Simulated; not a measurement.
Consider the formal exchange of groups at the Si–S bond: `CS[Si]O[SiH3]` + `FC1CO1` → `[SiH]O[SiH3]` + `CSC1(F)CO1`.

Computed with an electronic-structure code on PBE0-D4/def2-TZVP structures; ΔE is electronic, products minus reactants. CCSD(T)/CBS adds triple-zeta CCSD(T) − MP2 to the extrapolated MP2 energy (def2 sets, frozen cores). Functionals use def2-TZVPP. One conformer a species, not always the lowest.

`CS[Si]O[SiH3]`:

Cartesian coordinates in Å:
```
C 2.109 0.729 0.138
S 2.052 -0.639 1.324
Si 0.077 -1.462 1.316
O -0.683 -0.511 0.195
Si -2.159 -0.326 -0.511
H 1.142 0.847 -0.348
H 2.874 0.513 -0.607
H 2.370 1.642 0.670
H -2.663 1.035 -0.207
H -3.112 -1.342 0.007
H -2.005 -0.486 -1.978
```

`FC1CO1`:

```xyz
7

F     1.029   -1.397    0.340
C     0.497   -0.349   -0.327
C    -0.618    0.365    0.264
O     0.724    0.886    0.233
H     0.662   -0.451   -1.396
H    -1.335    0.892   -0.360
H    -0.959    0.054    1.246
```

`[SiH]O[SiH3]`:

Cartesian coordinates in Å:
```
Si 0.903 0.375 2.031
O 0.554 -0.497 0.681
Si -0.235 -0.404 -0.767
H 0.168 1.678 1.631
H -0.871 0.932 -0.909
H 0.749 -0.618 -1.856
H -1.268 -1.467 -0.811
```

`CSC1(F)CO1`:

Cartesian coordinates in Å:
```
C -1.011 0.594 -1.606
S 0.690 0.321 -1.078
C 0.396 0.090 0.650
F -0.030 1.217 1.277
C 1.127 -0.887 1.437
O -0.259 -1.043 1.087
H -0.979 0.723 -2.688
H -1.419 1.496 -1.151
H -1.628 -0.271 -1.366
H 1.808 -1.580 0.954
H 1.306 -0.661 2.484
```

| species | r2SCAN-D4 energy (Eh) |
| --- | --- |
| `CS[Si]O[SiH3]` | -1094.13541 |
| `FC1CO1` | -253.01888 |
| `[SiH]O[SiH3]` | -656.58951 |
| `CSC1(F)CO1` | -690.50294 |

(1) Work out ΔE.

(2) What do rigid-rotor, harmonic-oscillator terms from PBE0-D4/def2-TZVP frequencies (298.15 K, 1 bar) make of the CCSD(T)/CBS value? (Best estimate.)

Largest T1 diagnostic among the species: 0.014.

## Answers

(1) ΔE = (-656.58951) + (-690.50294) − (-1094.13541) − (-253.01888) = 0.06184 Eh = +162.4 kJ/mol. CCSD(T)/CBS gives +154.6 kJ/mol.

(2) Computed: ΔZPE = -12.1 kJ/mol, ΔH = +142.0 kJ/mol, ΔS = -15 J/(mol·K), ΔG = +146.4 kJ/mol. Modes under 50 cm⁻¹ make the entropy rough.

Leaving LDA and LC-ωPBE aside and taking each functional with its dispersion term where it has one, the values, not all of them listed here, spread over 14.9 kJ/mol, from ωB97X-V to r2SCAN-D4. At CCSD(T), def2-SVP lies −9.6 kJ/mol from the extrapolated value and def2-TZVPP −2.3 kJ/mol.

Wall times of runs on species here (7 to 11 atoms): PBE0-D4/def2-TZVPP single point (4 runs), 1.7 to 3.8 s each on 2 to 4 threads; LC-wPBE/def2-TZVPP single point, 3.1 s on 4 threads; r2SCAN-D4/def2-TZVPP single point (4 runs), 2.7 to 6 s each on 2 to 4 threads; wB97X-V/def2-TZVPP single point (4 runs), 5 to 9 s each on 2 to 4 threads; CCSD(T)/def2-TZVPP single point (4 runs), 20 s to 5.2 min each on 2 to 4 threads; PBE0-D4/def2-TZVP vibrational analysis (4 runs), 63 s to 3.5 min each on 2 to 4 threads. They ran on Arm Neoverse V2 or Intel Xeon Platinum 8488C (where recorded). Some hosts were shared, and the program was a development build.
